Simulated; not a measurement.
Reaction (cleavage of the B–B bond): `OBB(F)[SiH3]` + CH₃NH₂ → `CNB(F)[SiH3]` + `BO`

Program: an electronic-structure code. Geometries: PBE0-D4/def2-TZVP. ΔE: electronic, gas phase. CCSD(T)/CBS adds triple-zeta CCSD(T) − MP2 to the extrapolated MP2 energy (def2 sets, frozen cores). This one scheme is used for every species. One conformer a species, not always the lowest.

`OBB(F)[SiH3]`:

```xyz
10

O    -2.195   -0.168    0.853
B    -1.126    0.659    0.766
B    -0.100    0.567   -0.593
F    -0.275    1.395   -1.622
Si    1.501   -0.712   -0.692
H    -2.696   -0.070    1.667
H    -0.889    1.409    1.685
H     2.653   -0.078    0.016
H     1.923   -1.010   -2.088
H     1.205   -1.993    0.008
```

CH₃NH₂:

```xyz
7

C     0.530   -0.202    0.042
N    -0.876    0.040   -0.236
H     1.034    0.577    0.633
H     1.072   -0.307   -0.900
H     0.635   -1.148    0.578
H    -0.995    0.908   -0.742
H    -1.399    0.131    0.625
```

`CNB(F)[SiH3]`:

Cartesian coordinates in Å:
```
C -1.739 -0.196 -0.108
N -0.594 -0.861 -0.680
B 0.755 -0.583 -0.494
F 1.631 -1.368 -1.156
Si 1.549 0.882 0.670
H -1.405 0.617 0.537
H -2.383 0.230 -0.883
H -2.340 -0.882 0.496
H -0.819 -1.630 -1.296
H 0.530 1.701 1.386
H 2.366 1.806 -0.165
H 2.449 0.283 1.695
```

`BO`:

```xyz
5

B    -0.249    0.033   -0.338
O     0.744   -0.476    0.418
H    -0.427   -0.474   -1.407
H    -0.913    0.952    0.061
H     0.845   -0.035    1.266
```

```csv
species,CCSD(T)/CBS(def2) energy (Eh)
`OBB(F)[SiH3]`,-516.69932
CH₃NH₂,-95.75281
`CNB(F)[SiH3]`,-510.71660
`BO`,-101.80414
```

(1) Work out ΔE.

Largest T1 diagnostic among the species: 0.015.

## Answers

(1) ΔE = (-510.71660) + (-101.80414) − (-516.69932) − (-95.75281) = -0.06861 Eh = -1.87 eV.

The D4 term adds −0.04 eV with B3LYP and −0.02 eV with PBE0; it sums over pairs of atoms, weighted by their polarisabilities, and B3LYP, whose exchange is more repulsive, gets the larger term. From PBE to PBE0 (25 % exact exchange), in def2-TZVPP and without D4, ΔE moves by −0.04 eV.

B3LYP here is the variant with VWN-RPA as its local correlation; programs differ in this.

Wall-clock times of runs on species here (5 to 12 atoms): PBE0-D4/def2-TZVPP single point (4 runs), 0.65 to 2.7 s each on 2 to 4 threads; PBE0-D4/def2-TZVP relaxation (4 runs), 3.9 to 76 s each on 2 to 4 threads; PBE0-D4/def2-TZVP vibrational analysis (2 runs), 13 to 25 s each on 2 threads; CCSD(T)/def2-TZVPP single point (4 runs), 2.5 s to 2.9 min each on 2 to 4 threads. The processor was Arm Neoverse V2 (where recorded). Some hosts were shared, and the program was a development build.
